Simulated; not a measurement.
The gradient vanishes at this geometry of C2H6AlN, reached from a start meant as C2H6AlN.

```xyz
10

H     -2.3666     0.4040    -0.2245
N     -0.8012    -0.6336    -0.6636
C     -1.9819    -0.2341    -1.0464
C     -0.0463    -0.3202     0.5665
Al     1.5904     0.7526     0.2185
H     -0.2975    -1.2291    -1.3154
H      0.1926    -1.2588     1.0824
H     -0.7303     0.2213     1.2265
H      2.2106     1.6241     1.3761
H      2.2300     0.6736    -1.2203
```
Charge 0, spin multiplicity 1.

**Question.** A frequency calculation with frozen-core MP2/def2-TZVP, restricted as run follows. What does it show?

**Answer.** Minimum. Vibrational wavenumbers (cm⁻¹): 66, 103, 192, 410, 494, 514 (the lowest ones). Another start of this set ends 75.1 kcal/mol lower at this level ([CH2][CH][NH][AlH2]; Cs). The multiplicity was held at 1; other spin states were not compared, and one may lie lower.
